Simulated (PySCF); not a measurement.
C₄H₇FSe.
Cartesian coordinates in Å at the GFN2-xTB level; atoms count from 1:
```xyz
13
C4H7FSe angstrom
C     -0.5674    1.2072   -0.1315
C     -0.6715   -0.0931    0.0804
C     -1.9542   -0.8605    0.1015
Se     0.8552   -1.2265    0.4419
C      2.3352   -0.0548   -0.0769
F      2.5497    0.9289    0.8332
H     -1.4436    1.8013   -0.3329
H      0.3648    1.7429   -0.1007
H     -2.1305   -1.2617    1.1007
H     -2.7884   -0.2202   -0.1746
H     -1.9020   -1.7026   -0.5890
H      3.2361   -0.6724   -0.1289
H      2.1122    0.4120   -1.0410
```

A PySCF run (density fitting, gas phase, GFN2-xTB geometry) gave HOMO -7.69 eV, LUMO 0.79 eV, dipole 1.57 D.

Question: Which of these levels was it?
A. HF/pcSseg-1
B. PBE0/pcseg-1
C. PBE0/pcSseg-1
D. CAM-B3LYP/def2-SVPD
E. LDA/pcSseg-1

Answer: D. It is CAM-B3LYP/def2-SVPD. All candidates on this geometry:

| level and settings | kind | basis functions | SCF cycles | E (Eh) | HOMO (eV) | LUMO (eV) | dipole (D) |
| --- | --- | --- | --- | --- | --- | --- | --- |
| LDA/pcSseg-1, damping 0.1 at the start, DIIS from the seventh cycle | LDA | 161 | 25 | -2652.2321 | -5.45 | -1.06 | 1.51 |
| PBE0/pcSseg-1 | global hybrid | 161 | 12 | -2657.1430 | -6.39 | 0.12 | 1.57 |
| PBE0/pcseg-1, energy threshold 1e-11 Eh, start guess atom | global hybrid | 132 | 13 | -2657.0932 | -6.41 | 0.12 | 1.60 |
| CAM-B3LYP/def2-SVPD | range-separated hybrid | 200 | 11 | -2657.5358 | -7.69 | 0.79 | 1.57 |
| HF/pcSseg-1, start guess sap | Hartree–Fock | 161 | 15 | -2654.4664 | -8.74 | 3.78 | 1.82 |

The nearest other candidate, by the summed differences of HOMO and LUMO, is PBE0/pcseg-1: its HOMO differs by +1.28 eV and its LUMO by -0.67 eV. Cycle counts include a coarse-grid stage where the run had one.

Wall-clock times with 13 atoms in the input: HF/pcSseg-1 NMR shielding, 9.7 s; PBE0/pcSseg-1 NMR shielding, 18 s; TDDFT PBE0/pcseg-1, 20 s; LDA/pcSseg-1 NMR shielding, 33 s; TDDFT CAM-B3LYP/def2-SVPD, 37 s. They ran on one thread of Arm Neoverse V1. This isn't a like-for-like benchmark. The hosts were shared with other jobs, which can slow a run.
